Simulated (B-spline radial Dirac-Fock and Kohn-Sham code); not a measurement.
# Fm⁴⁺: non-radiative channels of the N4 vacancy

System: the Fm⁴⁺ ion, [Rn] 5f10.

The run's input, task.json:

```json
{"items": [{
  "Z": 100,
  "q": 4,
  "cfg": [[1, 0, 2], [2, 0, 2], [2, 1, 6], [3, 0, 2], [3, 1, 6], [3, 2, 10], [4, 0, 2], [4, 1, 6], [4, 2, 10], [4, 3, 14], [5, 0, 2], [5, 1, 6], [5, 2, 10], [5, 3, 10], [6, 0, 2], [6, 1, 6]],
  "A": 257,
  "rrms": 5.8852,
  "do": ["binding", "quiet", "decay"],
  "holes": ["K", "L1", "L2", "L3", "M1", "M2", "M3", "M4", "M5", "N1", "N2", "N3", "N4", "N5", "N6", "N7"]
}]}
```

Run with: `python xray_run.py task.json out`

Method: independent-particle rates on relativistic LDA orbitals of the hole state (multipoles up to L = 3, Coulomb Auger matrix elements, transition energies from Dirac-Fock). Computed with a radial atomic solver. Kinetic energies are configuration averages from the vacuum level; the two-hole energies are estimated from single-hole states.

| transition | kinetic energy (eV) | width (meV) | share (%) |
| --- | --- | --- | --- |
| N4-N6O2 | 21.68 | 782 | 12.7 |
| N4-N7O2 | 39.30 | 101 | 1.6 |
| N4-N6O3 | 119.5 | 886 | 14.4 |
| N4-N6O4 | 246.2 | 891 | 14.5 |
| N4-N6O5 | 260.9 | 927 | 15.1 |
| N4-N7O4 | 263.8 | 935 | 15.2 |
| N4-N6P1 | 346.7 | 178 | 2.9 |
| N4-N6P2 | 376.3 | 142 | 2.3 |
| N4-O1O4 | 382.7 | 82.4 | 1.3 |
| N4-N6P3 | 395.4 | 137 | 2.2 |
| N4-N6O6 | 401.1 | 71.0 | 1.2 |
| N4-O3O4 | 562.7 | 125 | 2.0 |
| N4-O4O4 | 688.3 | 83.8 | 1.4 |
| N4-O4O5 | 702.5 | 162 | 2.6 |
| N4-O4O6 | 842.1 | 68.9 | 1.1 |
| N4-O4O7 | 843.6 | 95.3 | 1.5 |

Coster-Kronig rates are the weakest part of this model and often come out 1.5 to 2.5 times too large. The listed channels hold 92 % of the non-radiative rate. Summed by principal shells, of 6.16 eV in all: NNO 77.6 %, NOO 13.5 %, NNP 7.9 %, NOP 1.0 %.
